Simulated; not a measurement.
All-electron atom: Se IV in [Ar] 3d10 4s1.75 4p1 4f0.25 (fractional occupations, a model configuration). All-electron calculation, scalar-relativistic Kohn-Sham, B86b exchange with PBE correlation, spin-polarised, spherical densities, point nucleus; open shells are filled with parallel spins first. Program: a radial shooting solver on a logarithmic mesh with Libxc functionals.

Normalised radial functions P(r) = r R(r), r in bohr:

| r | 3d up | 4d up |
|---|---|---|
| 0.002297 | 0.0000 | 0.0000 |
| 0.003538 | 0.0000 | 0.0000 |
| 0.005494 | 0.0001 | 0.0000 |
| 0.00853 | 0.0004 | 0.0001 |
| 0.01314 | 0.0013 | 0.0003 |
| 0.0204 | 0.0043 | 0.0012 |
| 0.03168 | 0.0139 | 0.0038 |
| 0.04879 | 0.0422 | 0.0115 |
| 0.07576 | 0.1195 | 0.0326 |
| 0.1176 | 0.2985 | 0.0810 |
| 0.1812 | 0.6172 | 0.1658 |
| 0.2814 | 1.0225 | 0.2659 |
| 0.4369 | 1.2531 | 0.2911 |
| 0.6729 | 1.0730 | 0.1420 |
| 1.045 | 0.6063 | -0.1907 |
| 1.622 | 0.2024 | -0.5620 |
| 2.499 | 0.0316 | -0.6587 |
| 3.88 | 0.0014 | -0.3733 |
| 6.025 | 0.0000 | -0.0791 |
| 9.28 | 0.0000 | -0.0041 |
| 14.41 | 0.0000 | 0.0000 |

3d up: eigenvalue -91.827 eV, 0 radial nodes, <r> = 0.627 bohr, 90 % of the charge inside 1.04 bohr. 4d up (empty): eigenvalue -21.204 eV, 1 radial node at r = 0.831 bohr, <r> = 2.60 bohr, 90 % of the charge inside 3.90 bohr.

The calculation behind this needed 0.22 s of wall time on one thread (processor not recorded).
